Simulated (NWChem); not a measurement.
```tsv
	SMILES	formula	geometry optimised at
A	C[C@H]1N=CB1F	C3H5BFN	PBE0/def2-SVP
B	BrB(F)N	BNH2BrF	PBE0/def2-SVP
C	C[SiH](O)O	CH6O2Si	PBE0/def2-SVP
D	OB(F)C(F)(F)F	CHBF4O	PBE-D3(BJ)/def2-SVP
```

### Question
Rank by dipole moment, lowest first, as NWChem gives it at PBE0/3-21G. Flexible species stand in one conformer each, which need not be the lowest.

### Answer
A (0.77 D), D (1.88 D), C (2.61 D), B (3.42 D)
